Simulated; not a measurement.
Input:

Input:
```yaml
crystal:
  periodic: [false, false, false]
  atoms:
    - {symbol: In, position_ang: [-0.02558746, -0.47290613, 0.01271019]}
    - {symbol: O, position_ang: [-0.02287624, -2.42978111, -0.04238921]}
    - {symbol: O, position_ang: [0.76964500, 1.46049496, -0.00026851]}
    - {symbol: O, position_ang: [-0.76684203, 1.51357267, -0.00391068]}
basis:
  gaussian:
    orbitals: def2-TZVP
hamiltonian:
  xc: b3lyp
  dispersion: d3bj
magnetization: {spin_polarized: true, initial_magnetization: 1}
relax: {f_tol: 0.002, max_steps: 150}
```

**Question.** What final total energy does it print?

**Answer.** -415.80317 Eh (B3LYP-D3(BJ)/def2-TZVP). The basis has 143 functions.
